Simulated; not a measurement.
Db3+, 102 electrons, occupied as [Rn] 5f14 6d2 (the NIST ground configuration). Method: scalar-relativistic Kohn-Sham, PBE, spin-polarised, spherical densities, finite nucleus; open shells are filled with parallel spins first (spin-orbit coupling, left out, can overturn this in heavy ions); Fermi nuclear charge, rms radius 5.96 fm (estimated from 0.836 A^(1/3) + 0.57 fm); computed with a radial shooting solver on a logarithmic mesh with Libxc functionals.

Local quantities along the radius. ELF = 1/(1 + alpha^2) is the electron localisation function; alpha = (tau - tau_W)/tau_unif compares the Pauli kinetic energy density with that of the uniform gas (summed over spins); r v_xc is r times the local exchange-correlation potential of spin up (hartree bohr); -r V(r) is the screened charge that the Kohn-Sham potential of spin up presents (atomic units); 4 pi r^2 rho is in e/bohr. tau is taken from the large components.

r (bohr)	ELF	alpha	r v_xc	-r V(r)	4 pi r^2 rho
0.0006468	1.000	0.01445	-0.1666	104.5	28.02
0.000753	1.000	0.01576	-0.1764	104.5	33.45
0.0008766	1.000	0.01731	-0.1875	104.3	39.75
0.00102	1.000	0.01919	-0.2002	104.2	47.00
0.001188	1.000	0.02148	-0.2146	104.1	55.25
0.001383	0.999	0.02431	-0.2307	103.9	64.53
0.00161	0.999	0.02787	-0.2486	103.7	74.81
0.001874	0.999	0.03241	-0.2683	103.5	86.00
0.002182	0.999	0.03830	-0.2895	103.2	97.91
0.00254	0.998	0.04611	-0.3122	103.0	110.2
0.002957	0.997	0.05669	-0.3361	102.6	122.5
0.003443	0.995	0.07134	-0.3606	102.2	134.2
0.004008	0.992	0.09216	-0.3853	101.8	144.5
0.004666	0.985	0.1225	-0.4095	101.3	152.7
0.005388	0.974	0.1650	-0.4313	100.8	157.9
0.006273	0.949	0.2326	-0.4523	100.1	159.9
0.007303	0.898	0.3369	-0.4707	99.36	158.4
0.008502	0.802	0.4963	-0.4860	98.53	153.6
0.009897	0.654	0.7274	-0.4986	97.59	146.9
0.01152	0.490	1.021	-0.5091	96.53	140.4
0.01341	0.373	1.297	-0.5197	95.33	136.8
0.01562	0.335	1.410	-0.5389	93.98	138.9
0.01818	0.378	1.284	-0.5809	92.49	148.6
0.02116	0.490	1.021	-0.6482	90.84	165.6
0.02464	0.624	0.7766	-0.7256	89.00	186.5
0.02868	0.719	0.6247	-0.7969	86.96	205.2
0.03339	0.751	0.5754	-0.8517	84.71	214.9
0.03887	0.712	0.6361	-0.8838	82.23	211.2
0.04525	0.589	0.8346	-0.8927	79.52	196.0
0.05268	0.428	1.157	-0.8880	76.56	178.3
0.06133	0.349	1.367	-0.9003	73.38	170.3
0.0714	0.411	1.197	-0.9796	70.00	179.0
0.08312	0.568	0.8722	-1.106	66.42	198.7
0.09676	0.683	0.6813	-1.209	62.63	212.1
0.1126	0.681	0.6841	-1.249	58.64	203.7
0.1311	0.541	0.9212	-1.223	54.48	175.1
0.1527	0.359	1.336	-1.172	50.20	147.2
0.1777	0.355	1.348	-1.215	45.88	140.8
0.2069	0.537	0.9288	-1.380	41.60	153.9
0.2409	0.688	0.6741	-1.508	37.34	161.7
0.2804	0.695	0.6630	-1.522	33.21	143.7
0.3264	0.545	0.9146	-1.417	29.27	106.3
0.38	0.326	1.438	-1.268	25.53	73.79
0.4424	0.323	1.449	-1.255	22.04	61.08
0.515	0.531	0.9401	-1.402	18.83	61.49
0.5996	0.643	0.7447	-1.491	15.80	60.35
0.6925	0.611	0.7973	-1.486	13.19	52.45
0.8061	0.521	0.9584	-1.422	10.80	40.64
0.9385	0.463	1.076	-1.354	8.851	30.20
1.093	0.476	1.050	-1.311	7.326	22.39
1.272	0.518	0.9654	-1.271	6.172	16.21
1.481	0.524	0.9530	-1.204	5.323	10.92
1.724	0.461	1.081	-1.103	4.715	6.646
2.007	0.338	1.398	-0.9721	4.283	3.633
2.336	0.209	1.945	-0.8256	3.972	1.808
2.72	0.116	2.763	-0.6803	3.743	0.8320
3.166	0.058	4.025	-0.5655	3.589	0.3528
3.686	0.024	6.372	-0.5028	3.510	0.1333
4.291	0.007	11.74	-0.4432	3.445	0.04194
4.995	0.001	26.50	-0.3324	3.333	0.01015
5.815	0.000	76.05	-0.2053	3.205	0.001758
6.77	0.000	286.0	-0.1071	3.107	0.0002056

On this mesh the ELF has minima near r = 0.016, 0.061, 0.18, 0.44, 0.94 bohr, which separate the shells, and maxima near 0.033 (0.75), 0.097 (0.68), 0.28 (0.69), 0.60 (0.64), 1.5 (0.52).

Self-consistent cycle (total energy in hartree, residual of the potential): 1: -39410.77356, 3e+01; 2: -39443.25345, 2e+01; 3: -39447.37424, 2e+00; 4: -39446.17822, 1e+00; 5: -39446.45672, 3e-01; 6: -39446.48372, 5e-02; 7: -39446.48568, 2e-02; 8: -39446.48578, 3e-03; 9: -39446.48579, 3e-04; 10: -39446.48579, 1e-04; 11: -39446.48580, 9e-06; 12: -39446.48580, 3e-07; 13: -39446.48580, 3e-07; 14: -39446.48580, 2e-08; 15: -39446.48580, 1e-08.

Cost: the calculation behind this took 0.35 s of wall time on one thread of Arm Neoverse V2. The host was shared, so the time is rough.
